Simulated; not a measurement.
The multiplicity is imposed and other spin states were not computed.

Species: [Sc(H2O)6]3+ (charge 3, multiplicity 1).

Give a relaxed geometry from the program with r2SCAN-D4/def2-SVP.

Several could match; the one computed here: the end point of this relaxation, one of several conformers.
Cartesian coordinates (Å) in one orientation:
```xyz
19

Sc    -0.009     0.001    -0.014
O     -0.044     0.288    -2.125
H      0.717     0.475    -2.713
H     -0.825     0.259    -2.717
O     -0.301     2.091     0.271
H     -0.398     2.779    -0.421
H     -0.370     2.573     1.122
O      0.287    -2.088    -0.303
H      0.359    -2.568    -1.155
H      0.379    -2.778     0.388
O      2.100     0.299    -0.012
H      2.798    -0.382    -0.115
H      2.582     1.146     0.092
O     -2.118    -0.293    -0.019
H     -2.602    -1.139    -0.126
H     -2.814     0.389     0.088
O      0.029    -0.281     2.096
H      0.811    -0.253     2.687
H     -0.731    -0.468     2.686
```
